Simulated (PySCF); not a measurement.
## AtI₃: one-bond stretch

Method: PBE0 in PySCF with At def2-SVP with ECP60, I def2-SVP with ECP28; scalar-relativistic core potentials, no spin–orbit coupling; density-fitted integrals.

Rigid scan from the singlet minimum (At–I 2.914 Å (×3); I–At–I 120.0° (×3)). Coordinate: the bond from At to the last atom (I) scaled, the rest fixed. Energies in kJ/mol from the minimum.

```
scale of one bond  E (kJ/mol)  dipole size (D)
             0.92        22.5             1.48
             0.96         4.8             0.72
             1.00         0.0             0.00
             1.05         5.3             0.82
             1.12        24.2             1.81
             1.20        52.1             2.69
             1.35       103.1             3.80
             1.55       152.4                –
             1.80       186.5                –
             2.20       208.1                –
```

At long bonds a restricted determinant can lie too high, and another spin state can fall below this curve.

With an element this heavy the missing spin–orbit coupling can shift these numbers.

Other isomers or separated fragments may lie lower.

The scan took 32 s on 2 threads of a shared Arm Neoverse V2 host; the process peaked at 1.1 GiB.
